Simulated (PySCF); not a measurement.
The aim was a calculation of C₂H₆AlF (SMILES [CH3][Al]([CH3])[F]), singlet, at a GFN2-xTB geometry (such geometries of metal compounds can be far from the true shape) with PySCF with SCAN/cc-pVDZ.

Here is a job for PySCF.
```python
from pyscf import gto, scf, dft

mol = gto.M(
    atom='''
Al   -0.01873622    0.01128456
C     1.82868265   -0.13941676   -0.74158589
H     2.23712794   -1.14909666   -0.65766910
H     2.53495403    0.51967783   -0.23045799
H     1.84292245    0.13399660   -1.80155726
C    -0.74425394   -0.52313267    1.75297945
H    -1.55785866   -1.24709688    1.64474875
H    -1.17283915    0.33536843    2.27920618
H     0.00348516   -0.96852525    2.41114294
F    -1.12786591    0.68936370   -1.05114186
''',
    basis='cc-pvdz',
    verbose=4,
)

mf = dft.RKS(mol)
mf.xc = 'scan'
mf.kernel()
```

What the program printed (banner, timings and long lists left out):

```
Traceback (most recent call last):
  File "input.py", line 3, in <module>
  File "site-packages/pyscf/gto/mole.py", line 119, in M
  File "site-packages/pyscf/gto/mole.py", line 2558, in build
  File "site-packages/pyscf/gto/mole.py", line 392, in format_atom
  File "site-packages/pyscf/gto/mole.py", line 4028, in from_zmatrix
ValueError: Zmatrix format error at L1 C     1.82868265   -0.13941676   -0.74158589
```

### Question
Find the mistake and give the fix.

### Answer
The z coordinate of atom 1 was lost. The program stops before any SCF cycle: `ValueError: Zmatrix format error at L1 C     1.82868265   -0.13941676   -0.74158589`. Mend: give three coordinates.
```diff
     atom='''
-Al   -0.01873622    0.01128456
+Al   -0.01873622    0.01128456   -0.01949987
```
The mended run converges to -422.12499 Eh.
